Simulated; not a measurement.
**Cost against result**

Saddle point of CH5BCl3N, singlet (BCl₃ ([Cl][B]([Cl])[Cl]) + CH₅N ([CH3][NH2]) → CH₄BCl₂N ([CH3][NH][B]([Cl])[Cl]) + HCl; bonds formed: Cl2–H5; dative contacts that become bonds: B1–N6; bonds broken: B1–Cl2, H5–N6), PBE0-D4/def2-TZVP structure:

B1  (0.116, -1.290, 0.106)
Cl2  (2.422, -0.336, -0.840)
Cl3  (-0.733, -1.823, -1.312)
Cl4  (0.634, -2.407, 1.337)
H5  (1.207, 0.278, 0.058)
N6  (0.089, 0.163, 0.492)
C7  (-0.799, 1.104, -0.200)
H8  (0.092, 0.285, 1.499)
H9  (-0.558, 1.087, -1.261)
H10  (-0.624, 2.107, 0.186)
H11  (-1.846, 0.832, -0.066)
(Å)

Barriers are electronic and count from the start structure reached by relaxing down the imaginary mode.

Basis: as named in each row; cores frozen in the correlated methods. B3LYP uses VWN-RPA correlation. Extrapolation: Hartree–Fock as exp(−7.88 √X), correlation as X^−2.97.

Times are rough, for one single point on 8 threads of a shared host (Arm Neoverse V2).

The estimate by CCSD(T) at an estimated basis limit (MP2 extrapolated from triple and quadruple zeta, plus CCSD(T) − MP2 in triple zeta) is 1.505 eV.

| method | basis | time (s) | barrier (eV) | method less estimate |
| --- | --- | --- | --- | --- |
| HF | STO-3G | under 1 | 2.554 | 1.049 |
| PBE-D4 | STO-3G | under 1 | 1.537 | 0.032 |
| SPW92 | def2-SVP | under 1 | 1.251 | -0.254 |
| B3LYP-D4 | 6-31G | under 1 | 1.396 | -0.109 |
| PBE-D4 | def2-SVP | under 1 | 1.256 | -0.250 |
| PBE0-D4 | def2-SVP | under 1 | 1.439 | -0.067 |
| SPW92 | def2-TZVPP | 1 | 1.216 | -0.289 |
| PBE-D4 | def2-TZVPP | 2 | 1.219 | -0.287 |
| BLYP-D4 | def2-TZVPP | 2 | 1.157 | -0.349 |
| B3LYP-D4 | def2-TZVPP | 2 | 1.291 | -0.214 |
| BHLYP-D4 | def2-TZVPP | 2 | 1.460 | -0.045 |
| CAM-B3LYP-D4 | def2-TZVPP | 3 | 1.384 | -0.122 |
| PBE0-D4 | def2-TZVPP | 3 | 1.384 | -0.122 |
| wB97M-V | def2-SVP | 3 | 1.507 | 0.001 |
| r2SCAN-D4 | def2-TZVPP | 3 | 1.287 | -0.218 |
| r2SCAN0-D4 | def2-TZVPP | 4 | 1.410 | -0.095 |
| RPA on PBE | def2-TZVPP | 4 | 1.478 | -0.027 |
| B2PLYP | def2-TZVPP | 4 | 1.369 | -0.136 |
| PBE-QIDH | def2-TZVPP | 4 | 1.509 | 0.003 |
| CCSD(T) | def2-SVP | 4 | 1.563 | 0.058 |
| wB97X-V | def2-TZVPP | 6 | 1.494 | -0.011 |
| B97M-V | def2-TZVPP | 6 | 1.385 | -0.121 |
| wB97M-V | def2-TZVPP | 6 | 1.458 | -0.047 |
| MP2 | def2-QZVPP | 16 | 1.510 | 0.005 |
| CCSD(T) | def2-TZVPP | 180 | 1.495 | -0.010 |

All methods are single points on the PBE0-D4 structures.

T1 diagnostic: at most 0.012.

The step is the kind of exchange with an N–H group that builds nitride films in atomic layer and chemical vapour deposition.

Labels in which every atom is bracketed show which atoms are joined, not bond orders.
